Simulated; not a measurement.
Kinetic energies: the exact non-interacting value of the Kohn-Sham orbitals and orbital-free approximations, in hartree. Species: Tb4+ [Xe] 4f7; Fr4+ [Hg] 6p3; At7+ [Xe] 4f14 5d10. Method: non-relativistic Kohn-Sham, PBE, spin-polarised, spherical densities, point nucleus; computed with a radial shooting solver on a logarithmic mesh with Libxc functionals. Every spin shell is full or empty, so the densities are truly spherical. Functionals are evaluated on that one density, not self-consistently.

functional         Tb4+     Fr4+     At7+
exact           11223.3  22471.4  21255.6
Thomas-Fermi      10666    21465    20296
TF + vW           14943    29200    27673
TF + vW/5         11521    23012    21772
LC94              11222    22480    21264
APBEK             11227    22485    21268
revAPBEK          11244    22515    21297
Pearson           11120    22292    21084
PG1               12739    25174    23837
DePristo-Kress    11201    22430    21216
Ernzerhof         11168    22370    21159

Run times: 3 timed runs behind this took 0.23 to 0.29 s of wall time each, on one thread (processor not recorded).
